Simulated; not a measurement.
Neutral thorium inside a hard spherical wall (all orbitals vanish at R), configuration held at [Rn] 6d2 7s2 and not refilled when levels cross. Calculated with a radial shooting solver on a logarithmic mesh with Libxc functionals: scalar-relativistic Kohn-Sham, LDA (Slater exchange, Perdew-Wang correlation), spin-polarised, spherical densities, point nucleus; open shells are filled with parallel spins first (spin-orbit coupling, left out, can overturn this in heavy ions). Eigenvalues in eV for spin up, with the zero of energy where the potential of the charges vanishes at infinity; a dash marks a level that is unbound or too diffuse for the functional's potential to be trusted. A positive occupied level is held by the wall or, in an anion where self-interaction has pushed it up, behind a barrier. The pressure on the wall is -dE/dV.

R (bohr)  E (hartree)  kinetic (hartree)    e(6s)    e(6p)   e(7s)   e(6d)  e(7p, empty)  e(7d, empty)  pressure (GPa)
free      -26434.2705          30840.785  -46.266  -23.691  -4.819  -3.516        -1.450             -               0
20        -26434.2705          30840.785  -46.266  -23.691  -4.819  -3.516        -1.450         0.662        < 0.0001
15        -26434.2705          30840.785  -46.264  -23.689  -4.818  -3.515        -1.441         1.061        0.000113
12        -26434.2703          30840.788  -46.243  -23.668  -4.802  -3.497        -1.374         1.737         0.00467
10        -26434.2683          30840.807  -46.131  -23.560  -4.715  -3.403        -1.142         2.843          0.0564
7         -26434.2185          30841.127  -44.870  -22.365  -3.541  -2.322         1.091         8.618            2.57
4         -26432.8096          30847.280  -35.366  -13.545  13.833   8.704        27.160        49.642             279
3         -26428.0312          30865.946  -20.887    2.322  55.839  31.741        80.799        118.10            2620
2         -26394.5339          30978.743   44.257   84.796  256.75  144.35        311.87        381.49           50200

Timing: 9 timed runs behind this took 0.41 to 0.44 s of wall time each (median 0.42 s), on one thread (processor not recorded).
